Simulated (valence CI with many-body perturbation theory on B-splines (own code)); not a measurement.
Values are calculated unless marked as measured or tabulated.
# Lr LXIII: what the settings do

Level of theory: valence CI with perturbative core correlation (CI+MBPT): five valence electrons over a frozen Dirac-Fock core [Kr], a basis of 6 s, 6 p, 5 d, 5 f, 1 g functions for each j, with the one-electron correlation potential Σ1 (screened to all orders), the two-electron term Σ2, the three-electron term Σ3, Breit, model QED; selected single and double excitations, second order for the rest, scaled by the run's own slope (own B-spline code, finite nucleus).

The last digits are not significant, and no measured levels were compared; by estimate large intervals hold to a few tenths of a per cent, small ones and those within an open d or f shell to about a per cent. Only levels of the ground parity were solved; by the run's estimate the other parity begins above the list, which can be wrong where configurations are misplaced.

The reference run has the lowest level (4d3/2^4 4d5/2) J=5/2 and an ionisation energy of 4167.07 eV. Its largest variational space holds 9998 state functions.

Levels are named by their leading jj configuration (3d3/2^4 stands for four electrons in 3d with j = 3/2), which in mixed levels can hold well under half, so a name can repeat and another be missing. Letters in brackets count levels of one name in rising energy.

Changed runs:
A. lowest core n in screening and Σ2 2 → 2
B. correlating orbitals by l 3 3 3 3 1 → 3 5 4 3 2
C. Breit term on → off
D. scale of Σ1 1 → 3 (bad on purpose)

Excitation energies of the reference run in cm⁻¹, and shifts in cm⁻¹:

```tsv
Level	Reference	A	B	C	D
(4d3/2^3 4d5/2^2) J=5/2 [a]	759269	0	+48	+12456	+3872
(4d3/2^3 4d5/2^2) J=7/2 [a]	815244	0	+15	+14207	+3864
(4d3/2^3 4d5/2^2) J=3/2 [a]	824919	0	+23	+11960	+3872
(4d3/2^3 4d5/2^2) J=11/2	826392	0	-16	+18023	+3877
(4d3/2^3 4d5/2^2) J=9/2	852743	0	-8.7	+15846	+3885
(4d3/2^3 4d5/2^2) J=5/2 [b]	872907	0	-6.6	+14104	+3885
(4d3/2^3 4d5/2^2) J=7/2 [b]	892059	0	-17	+14438	+3894
(4d3/2^3 4d5/2^2) J=1/2	897946	0	+1.5	+12515	+3922
(4d3/2^3 4d5/2^2) J=3/2 [b]	988869	0	-29	+11631	+3909
(4d3/2^2 4d5/2^3) J=5/2 [a]	1567160	0	+71	+24764	+7719
(4d3/2^2 4d5/2^3) J=7/2 [a]	1614370	0	+42	+26757	+7738
(4d3/2^2 4d5/2^3) J=11/2	1620300	0	+12	+30384	+7748
Ionisation energy (eV)	4167.07	0	+0.012	+2.60	+5.86
```

No effect on these energies: A.

Cost: 5 timed runs behind this took 36 to 38 s of wall time each (median 36 s), on one thread of Intel Xeon 6975P-C (Granite Rapids). The hosts were shared with other jobs, which can slow a run.
